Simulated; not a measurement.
`BC([SiH3])S[SiH3]`. The species carries charge 0 and has multiplicity 1.

Z-matrix (Å, degrees):
```
C
Si 1 1.917
S 1 1.825 2 107.3
B 1 1.530 2 101.1 3 -120.8
H 1 1.094 2 105.8 3 120.3
H 2 1.484 1 109.3 3 67.2
H 2 1.487 1 110.8 3 -171.9
H 2 1.482 1 107.8 3 -52.2
Si 3 2.129 1 101.6 2 84.6
H 4 1.197 1 118.7 2 -79.0
H 4 1.195 1 121.1 2 95.6
H 9 1.486 3 113.4 1 -67.5
H 9 1.483 3 105.1 1 172.3
H 9 1.488 3 109.7 1 53.4
```

Problem. Give the diagnostics of a CCSD(T)/def2-TZVPP run (frozen core). (Estimate.)

Solution. The calculation gave: T1 = 0.0127, largest single amplitude 0.021, largest double 0.020, (T) share of the correlation energy 4.0 %, 10 CCSD cycles. The RHF solution is stable towards an unrestricted one. T1 lies under the customary mark of 0.02 for closed shells.
